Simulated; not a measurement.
Polarisabilities and homonuclear dispersion coefficients (atomic units). Method: scalar-relativistic Kohn-Sham, LB94 model potential, spin-polarised, spherical densities, finite nucleus; open shells are filled with parallel spins first (spin-orbit coupling, left out, can overturn this in heavy ions); Fermi nuclear charge, rms radius of each element as measured or else 0.836 A^(1/3) + 0.57 fm; computed with a radial shooting solver on a logarithmic mesh with Libxc functionals. Response by self-consistent Sternheimer equations with the Hartree and adiabatic LDA kernel, the relativistic mass of each level held fixed and spin-orbit coupling left out. For heavy and open-shell atoms this level of theory can miss by tens of per cent. "Uncoupled" leaves out the induced potential. Quadrupole and octupole values are given only where no p, d or f shell is open.

| species | configuration | alpha1 (bohr^3) | alpha1, uncoupled | alpha2 (bohr^5) | alpha3 (bohr^7) | C6 | C8 |
|---|---|---|---|---|---|---|---|
| Db+ | [Rn] 5f14 6d2 7s2 | 33.92 | 62.03 | - | - | 347.1 | - |
| Zn+ | [Ar] 3d10 4s1 | 13.55 | 19.12 | 50.30 | 397.0 | 52.27 | 1156 |
| Ra2+ | [Rn] | 13.64 | 23.24 | 66.21 | 625.8 | 121.7 | 3081 |
| Zr2+ | [Kr] 4d2 | 11.10 | 15.16 | - | - | 55.11 | - |
| Ne+ | [He] 2s2 2p5 | 1.324 | 1.569 | - | - | 2.290 | - |

Timing: 5 timed runs behind this needed 0.23 to 2.3 s of wall time each (median 0.89 s), on one thread (processor not recorded).
